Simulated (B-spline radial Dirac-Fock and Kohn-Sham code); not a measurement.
Calculated with a radial finite-basis atomic code, using relaxed Dirac-Fock hole states (ΔSCF) with Breit and QED corrections and a finite nucleus. No correlation.

Q: Identify the element and charge state from the binding energies below (tabulated ground configuration; the least bound level is included).

```csv
level,binding energy (eV)
2p1/2,26718.9
2p3/2,20944.5
3p3/2,5494.2
4p3/2,1462.9
5s,534.8
6p3/2,84.59
5f,75.89
```

A: Fm⁵⁺: Z = 100 with 95 electrons, [Rn] 5f9.

Q: Identify the element and charge state from the binding energies below (tabulated ground configuration; the least bound level is included).

```
level  binding energy (eV)
    K              87412.5
   L1              21500.8
 L2,3              20033.5
```

A: Pt⁷³⁺: Z = 78 with 5 electrons, [He] 2s2 2p1. The hydrogen-like estimate √(E/Ry) = 80.2 for the K level lies 2.2 above Z (screening lowers it, relativity raises it); the outermost level, at 20033.5 eV, fixes the charge.

Q: An atom or ion in its tabulated ground configuration has these computed binding energies (the last is its least bound level). Which is it?

```tsv
level	binding energy (eV)
1s	55623.7
2p1/2	8926.6
2p3/2	8079.4
3p3/2	1754.2
4p3/2	323.3
4f	12.73
6s	10.89
```

A: Ho⁺: Z = 67 with 66 electrons, [Xe] 4f11 6s1. The hydrogen-like estimate √(E/Ry) = 63.9 for the K level lies 3.1 below Z (screening lowers it, relativity raises it); the outermost level, at 10.89 eV, fixes the charge.

Q: An atom or ion in its tabulated ground configuration has these computed binding energies (the last is its least bound level). Which is it?

```tsv
level	binding energy (eV)
1s	17590.8
2s	3606.0
2p1/2	3410.5
2p3/2	3340.1
```

A: Sr²⁸⁺: Z = 38 with 10 electrons, [He] 2s2 2p6. The hydrogen-like estimate √(E/Ry) = 36.0 for the K level lies 2.0 below Z; the outermost level, at 3340.1 eV, fixes the charge.

Q: An atom or ion in its tabulated ground configuration has these computed binding energies (the last is its least bound level). Which is it?

```
level  binding energy (eV)
    K             101283.5
   L2              20199.9
   M1               7209.4
   M2               6894.6
   M4               5756.0
   M5               5621.2
 N2,3               3152.3
```

A: Rn⁵²⁺: Z = 86 with 34 electrons, [Ar] 3d10 4s2 4p4. The hydrogen-like estimate √(E/Ry) = 86.3 for the K level lies 0.3 above Z (screening lowers it, relativity raises it); the outermost level, at 3152.3 eV, fixes the charge.
